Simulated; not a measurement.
Reactions of GaH8NSi2 (`[SiH3]N[SiH2][GaH2]`).

Gas-phase electronic energies from the program, PBE0-D4/def2-TZVP geometries. CCSD(T)/CBS adds triple-zeta CCSD(T) − MP2 to the extrapolated MP2 energy (def2 sets, frozen cores). This one scheme is used for every species. Double bonds are as drawn, so ΔE can hold a change between cis and trans. Functionals use def2-TZVPP. For Ga, Se outer-core shells are correlated without core-valence functions, which leaves a few kJ/mol of doubt a bond. Scalar relativity is left out up to krypton. Each species was taken in one conformer, which may not be the lowest.

```
                                                                                     reaction  CCSD(T)/CBS(def2) (eV)
                           `[SiH3]N[SiH2][GaH2]` + `FCF` → `F[CH](F)[GaH2]` + `[SiH3]N[SiH3]`                       ?
                                    `[SiH3]N[SiH2][GaH2]` + NH₃ → `N[SiH2][GaH2]` + `N[SiH3]`                    0.30
`[SiH3]N[SiH2][GaH2]` + `F[C]1=C[CH2][AlH]1` → `F[C]1=C([SiH3])[CH2][AlH]1` + `N[SiH2][GaH2]`                       ?
            `[SiH3]N[SiH2][GaH2]` + `FB(F)N[SiH3]` → `FB(F)N([SiH3])[SiH3]` + `N[SiH2][GaH2]`                    0.25
              `[SiH3]N[SiH2][GaH2]` + `C=C(C)[SiH3]` → `C=C([SiH3])C[SiH3]` + `N[SiH2][GaH2]`                    0.77
                            `[SiH3]N[SiH2][GaH2]` + `N=C=N` → `N=C=N[SiH2][GaH2]` + `N[SiH3]`                   -0.07
                 `[SiH3]N[SiH2][GaH2]` + `N[SiH](N)O` → `N[Si](N)(O)[SiH3]` + `N[SiH2][GaH2]`                    0.82
                               `[SiH3]N[SiH2][GaH2]` + H₂Se → `[SiH3]N[SiH2][SeH]` + `[GaH3]`                   -0.49
                                      `[SiH3]N[SiH2][GaH2]` + H₂ → `[SiH3]N[SiH3]` + `[GaH3]`                       ?
                        `[SiH3]N[SiH2][GaH2]` + `B/C=C/O` → `B/C=C\O[SiH2][GaH2]` + `N[SiH3]`                    0.12
```

Task: Fill in the missing values. (An estimate is asked.)

Result: The calculation gave: `[SiH3]N[SiH2][GaH2]` + `FCF` → `F[CH](F)[GaH2]` + `[SiH3]N[SiH3]`: +0.67 eV; `[SiH3]N[SiH2][GaH2]` + `F[C]1=C[CH2][AlH]1` → `F[C]1=C([SiH3])[CH2][AlH]1` + `N[SiH2][GaH2]`: +0.61 eV; `[SiH3]N[SiH2][GaH2]` + H₂ → `[SiH3]N[SiH3]` + `[GaH3]`: +0.08 eV.

Largest T1 diagnostic: 0.017, for `N=C=N`.

Wall times of runs on species here (2 to 15 atoms): PBE0-D4/def2-TZVPP single point (23 runs), 0.05 to 6.5 s each on 2 to 4 threads, plus one NVIDIA H100 GPU for 2 of the runs; CCSD(T)/def2-TZVPP single point (23 runs), 0.1 s to 10 min each on 2 to 4 threads, plus one NVIDIA H100 GPU for 5 of the runs; PBE0-D4/def2-TZVP relaxation (23 runs), 0.15 s to 2.4 min each on 2 to 4 threads, plus one NVIDIA H100 GPU for 3 of the runs; PBE0-D4/def2-TZVP vibrational analysis (19 runs), 0.15 s to 4.7 min each on 2 to 4 threads, plus one NVIDIA H100 GPU for 2 of the runs. They ran on various AMD EPYC, Arm Neoverse and Intel Xeon processors (where recorded). Some hosts and some GPUs were shared, and the program was a development build.
